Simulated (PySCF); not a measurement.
Constitutional and geometric isomers with formula C5H6. Gas-phase values, no solvent. One relaxed conformer stands for each flexible species; it need not be the lowest. Strings in code marks are SMILES.

All values below come from B3LYP-D3(BJ)/def2-TZVP (PySCF). All candidates: neutral, multiplicity 1. B3LYP has the VWN-RPA correlation part, as in Gaussian. 

The HOMO comes out as -6.13 eV, the HOMO–LUMO gap is 5.42 eV and the LUMO comes out as -0.71 eV.

Q: Say which member has these values.
(A) `CC=C1C=C1`
(B) `C=C1CC1=C`
(C) `C1=CCC=C1`
(D) `C=CC1C=C1` (C–C–C–C torsion 150°)

A: C, `C1=CCC=C1`. The others give `C=C1CC1=C`: -6.80 eV, 5.32 eV, -1.47 eV; `CC=C1C=C1`: -5.46 eV, 4.74 eV, -0.72 eV; `C=CC1C=C1` (C–C–C–C torsion 150°): -6.64 eV, 6.06 eV, -0.58 eV
